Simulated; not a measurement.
Someone meant to run WB97X/6-31G* in the program on C$_{2}$H$_{8}$N$_{2}$, charge -1, doublet, at the geometry of the source list (a state made from the parent by changing its charge; the spin is typed, not shown lowest) (a gas-phase anion, which may not be bound at this level).

Input for the program:
Input:
```yaml
crystal:
  periodic: [false, false, false]
  atoms:
    - {symbol: N, position_ang: [1.81950000, 0.32830000, -0.22850000]}
    - {symbol: C, position_ang: [0.58870000, 0.06660000, 0.49630000]}
    - {symbol: C, position_ang: [-0.52930000, -0.28720000, -0.48430000]}
    - {symbol: N, position_ang: [-1.74500000, -0.60500000, 0.24350000]}
    - {symbol: H, position_ang: [2.57600000, 0.52730000, 0.41560000]}
    - {symbol: H, position_ang: [1.70680000, 1.13510000, -0.83450000]}
    - {symbol: H, position_ang: [0.25620000, 0.91600000, 1.12030000]}
    - {symbol: H, position_ang: [0.75780000, -0.78560000, 1.15790000]}
    - {symbol: H, position_ang: [-0.23140000, -1.17120000, -1.05210000]}
    - {symbol: H, position_ang: [-0.64970000, 0.54680000, -1.19940000]}
    - {symbol: H, position_ang: [-2.48190000, -0.87720000, -0.39670000]}
    - {symbol: H, position_ang: [-2.06750000, 0.20610000, 0.76200000]}
basis:
  gaussian:
    orbitals: 6-31G*
hamiltonian:
  xc: {name: wB97X}
total_charge: -1
```

What the program printed (banner, timings and long lists left out):

```
Functional definition: wB97X
822 factors; integrals over basis functions are off by at most 6.1e-4 eV
224 factors; integrals over basis functions are off by at most 4.3e-6 eV
mean field evaluation 1: about -5175.4322 eV, gradient 3.0e1 eV
mean field evaluation 2: about -5175.6485 eV, gradient 3.0e1 eV
mean field evaluation 4: about -5177.6161 eV, gradient 1.8e0 eV
mean field evaluation 8: about -5177.6280 eV, gradient 1.2e-1 eV
mean field evaluation 16: about -5177.6281 eV, gradient 8.6e-4 eV
mean field evaluation 32: about -5177.6785 eV, gradient 6.6e-3 eV
mean field -5177.67854046 eV, -190.2761768055 hartree, gradient 5.6e-6 eV, S^2 0.750000; 4 other end points of the search recorded, 0 dependent functions left out
reference -5177.67852681 eV, -190.2761763038 hartree; 18, 17 occupied and 58, 59 virtual orbitals, 822 factors
Total energy: -5177.67852681 eV, -190.2761763038 hartree
```

Task: What went wrong, and how is it mended?

Result: The magnetization block was left out for an open shell. The run ends without an error, but with the result of another method (restricted open-shell): -190.27618 Eh against -190.27650 Eh for the correct input (0.204 kcal/mol). Mend: spin_polarized with the unpaired electrons.
```diff
 total_charge: -1
+magnetization: {spin_polarized: true, initial_magnetization: 1}
```
